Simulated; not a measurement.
Reactions of `[SiH3][SiH](Br)Br`.

Calculated with an electronic-structure code (gas phase, PBE0-D4/def2-TZVP geometries, no zero-point term in ΔE). CCSD(T)/CBS is the MP2 limit (def2-TZVPP, def2-QZVPP) plus CCSD(T) − MP2 in def2-TZVPP, frozen cores. This one scheme is used for every species, atoms too. Functionals use def2-TZVPP. No spin–orbit coupling; open shells (•) take unrestricted orbitals. Spin–orbit coupling would lower the free atoms: a little for Si; clearly for Br. def2 core potentials past Kr. For Br, In, Sn outer-core shells are correlated without core-valence functions, so the limit isn't a true one: a few kJ/mol of doubt a bond, and 10 to 20 or more in all where bonds break to atoms. Scalar relativity is left out up to krypton. Each species was taken in one conformer, which may not be the lowest.

```json
{"reaction": "`[SiH3][SiH](Br)Br` + H₂ → `[SiH3][SiH2]Br` + HBr", "r2SCAN-D4 (kJ/mol)": "79", "LDA (SPW92) (kJ/mol)": "71"}
{"reaction": "`[SiH3][SiH](Br)Br` → 2 Br• + 4 H• + 2 Si•", "r2SCAN-D4 (kJ/mol)": "2268", "LDA (SPW92) (kJ/mol)": "2508"}
{"reaction": "`[SiH3][SiH](Br)Br` + NH₃ → `N[SiH]([SiH3])Br` + HBr", "r2SCAN-D4 (kJ/mol)": "36", "LDA (SPW92) (kJ/mol)": "29"}
{"reaction": "`[SiH3][SiH](Br)Br` + `[OH][Sn][F]` → `[F][Sn][O][SiH3]` + `Br[SiH2]Br`", "r2SCAN-D4 (kJ/mol)": "-98", "LDA (SPW92) (kJ/mol)": "-80"}
{"reaction": "`[SiH3][SiH](Br)Br` + `[CH3][In]([OH])[F]` → `[CH3][In]([F])[O][SiH3]` + `Br[SiH2]Br`", "r2SCAN-D4 (kJ/mol)": "-93", "LDA (SPW92) (kJ/mol)": "-74"}
```

Problem. Give the CCSD(T)/CBS values in the same order. (Best estimate.)

Solution. The calculation gave: 78, 2275, 39, -106, -101 kJ/mol.

Largest T1 diagnostic: 0.018, for `[OH][Sn][F]`.

Wall times of runs on species here (2 to 11 atoms): PBE0-D4/def2-TZVPP single point (11 runs), 0.05 to 9.5 s each on 2 to 4 threads; PBE0-D4/def2-TZVP vibrational analysis (10 runs), 0.15 s to 3.1 min each on 2 to 4 threads, plus one NVIDIA H100 GPU for one of the runs. They ran on various AMD EPYC, Arm Neoverse and Intel Xeon processors (where recorded). Some hosts and some GPUs were shared with other jobs. The program was a development build.
